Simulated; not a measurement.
Exchange energies: the exact (Fock) value of the Kohn-Sham orbitals and density-functional approximations, as 100 (|E| - |E exact|)/|E exact|, negative where the magnitude is too small. Species: Rb4+ [Ar] 3d10 4s2 4p3; Pb4+ [Xe] 4f14 5d10. Calculated with a radial shooting solver on a logarithmic mesh with Libxc functionals: non-relativistic Kohn-Sham, PBE, spin-polarised, spherical densities, point nucleus. Every spin shell is full or empty, so the densities are truly spherical. Functionals are evaluated on that one density, not self-consistently.

functional           Rb4+      Pb4+
exact (hartree)  -96.4884  -358.191
LDA                 -5.52     -3.80
B88                 +0.07     +0.03
PW91                +0.02     +0.01
PW86                +0.02     -0.43
OPTX                +0.93     +1.91
AM05                -5.06     -3.60
SOGGA               -2.53     -1.82
B86b                +0.06     -0.03
TPSS                -0.11     -0.46
SCAN                +0.25     +0.03
r2SCAN              -0.03     -0.20
TASK                -2.40     -1.80
MVS                 +0.04     +0.07

Run times: of two timed runs behind this, the shorter took 0.12 s of wall time and the longer 0.18 s, on one thread (processor not recorded).
